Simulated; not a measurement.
Q: Species: the plutonium ion Pu12+. Configuration: [Hg] 7p2 (not the ground configuration). Method: Dirac Kohn-Sham, PBE, spin-unpolarised, spherical densities, point nucleus; open shells fill j = l - 1/2 first; computed with a radial shooting solver on a logarithmic mesh with Libxc functionals. Some entries of the table are withheld. Estimate them.

orbital  occ.  eigenvalue (eV)  <1/r> (bohr^-1)
1s1/2       2        -122320.8            128.1
2s1/2       2        -23206.42            32.51
2p1/2       2        -22392.02              (1)
2p3/2       4        -18127.10              (2)
3s1/2       2        -6060.566            11.79
3p1/2       2        -5692.016            11.67
3p3/2       4        -4703.502            9.288
3d3/2       4        -4128.093            9.191
3d5/2       6        -3930.173            8.722
4s1/2       2        -1722.526            5.056
4p1/2       2        -1555.723            4.939
4p3/2       4        -1294.666            4.121
4d3/2       4        -1031.568            3.944
4d5/2       6        -983.8736            3.779
4f5/2       6        -638.0757            3.524
4f7/2       8        -625.3710            3.462
5s1/2       2        -546.8726            2.278
5p1/2       2        -480.4967            2.169
5p3/2       4        -414.9906            1.874
5d3/2       4        -316.3891            1.682
5d5/2       6        -306.0127            1.625
6s1/2       2        -228.6722            1.120
7p1/2       2              (3)           0.6104
7p3/2       0              (4)           0.5689

A: 
(1) 2p1/2 <1/r> (bohr^-1): 32.37
(2) 2p3/2 <1/r> (bohr^-1): 23.36
(3) 7p1/2 eigenvalue (eV): -115.5469
(4) 7p3/2 eigenvalue (eV): -107.8130

The run behind this took 0.21 s of wall time on one thread (processor not recorded).
